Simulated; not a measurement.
Consider the hydrogenolysis of the Si–C bond: `BC[SiH]1CC1` + H₂ → `C1C[SiH2]1` + `BC`.

Gas-phase electronic energies from the program, PBE0-D4/def2-TZVP geometries. CCSD(T)/CBS is the MP2 limit (def2-TZVPP, def2-QZVPP) plus CCSD(T) − MP2 in def2-TZVPP, frozen cores. This one scheme is used for every species. DFT in def2-TZVPP. Each species was taken in one conformer, which may not be the lowest.

```json
{"level": "CAM-B3LYP", "ΔE (kJ/mol)": "-20.2"}
{"level": "HF/CBS(def2)", "ΔE (kJ/mol)": "-48.8"}
```

(1) What does CCSD(T)/CBS give? (Estimate.)

Largest T1 diagnostic among the species: 0.012.

## Answers

(1) The program gave: -0.2 kJ/mol. The listed levels differ from it by -20.0, -48.6 kJ/mol.

From PBE to PBE0 (25 % exact exchange), in def2-TZVPP and without D4, ΔE moves by −6.7 kJ/mol. At CCSD(T), def2-SVP lies −15.0 kJ/mol from the extrapolated value and def2-TZVPP −2.5 kJ/mol. In def2-TZVPP, CCSD(T) changes the Hartree–Fock value by +46.4 kJ/mol (the triples alone add +9.3 kJ/mol) and MP2 changes it by +55.0 kJ/mol.

CCSD(T)/CBS has its own doubt, a few kJ/mol and more with outer-core shells, so smaller differences from it don't rank the levels.

Wall times of runs on species here (2 to 14 atoms): CCSD(T)/def2-SVP single point (4 runs), 0.1 to 6 s each; PBE0-D4/def2-TZVP vibrational analysis (4 runs), 0.15 s to 4.2 min each. They ran on 2 to 4 threads of Intel Xeon Platinum 8175M or virtual AMD Turin (where recorded). Some hosts were shared, so the times are rough. The program was a development build.
